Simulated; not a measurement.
The mendelevium ion Md2+, 99 electrons, occupied as [Rn] 5f13.

Calculated with a radial shooting solver on a logarithmic mesh with Libxc functionals: scalar-relativistic Kohn-Sham, BLYP, spin-polarised, spherical densities, point nucleus; open shells are filled with parallel spins first (spin-orbit coupling, left out, can overturn this in heavy ions).

Energy parts (Ry):
| part | energy |
|---|---|
| total | -71309.4434 |
| kinetic | 88192.7834 |
| electron-nucleus | -184440.0156 |
| Hartree | 26062.8910 |
| exchange-correlation | -1125.1022 |

Orbitals (lengths in bohr, moments of r in powers of bohr; r(90%) holds 90 % of the orbital's charge):
orbital  occ.  eigenvalue (Ry)  r(90%)      <r>
1s up       1        -10783.66  0.0221  0.01176
1s down     1        -10783.66  0.0221  0.01176
2s up       1        -2093.073  0.0776  0.04938
2s down     1        -2093.073  0.0776  0.04938
2p up       3        -1669.292  0.0779  0.04751
2p down     3        -1669.292  0.0779  0.04751
3s up       1        -544.2778   0.188   0.1278
3s down     1        -544.2669   0.188   0.1278
3p up       3        -429.2803   0.202   0.1346
3p down     3        -429.2687   0.202   0.1346
3d up       5        -344.7696   0.190   0.1231
3d down     5        -344.7603   0.190   0.1231
4s up       1        -146.5350   0.392   0.2743
4s down     1        -146.5280   0.392   0.2743
4p up       3        -109.1933   0.433   0.3003
4p down     3        -109.1876   0.433   0.3003
4d up       5        -76.99335   0.457   0.3102
4d down     5        -76.98691   0.457   0.3102
4f up       7        -44.63528   0.459   0.2995
4f down     7        -44.62495   0.459   0.2995
5s up       1        -34.57391   0.782   0.5551
5s down     1        -34.54219   0.781   0.5549
5p up       3        -22.57832   0.897   0.6321
5p down     3        -22.53810   0.897   0.6319
5d up       5        -11.50552    1.06   0.7295
5d down     5        -11.45996    1.06   0.7294
5f up       7         -1.50210    1.74    1.077
5f down     6         -1.46014    1.75    1.082
6s up       1         -5.67220    1.75    1.225
6s down     1         -5.63502    1.75    1.227
6p up       3         -2.95764    2.29    1.574
6p down     3         -2.93265    2.30    1.579

The highest occupied level is 5f down at -19.866 eV. The density falls to 0.001 e/bohr^3 at r = 3.48 bohr. Summed over all electrons, <r^2> = 52.11 bohr^2, which gives a Langevin (diamagnetic) susceptibility term of -41.3 x 10^-6 cm^3/mol. Spin moment in Bohr magnetons: 1.

Time and hardware: the calculation behind this took 0.52 s of wall time on one thread (processor not recorded).
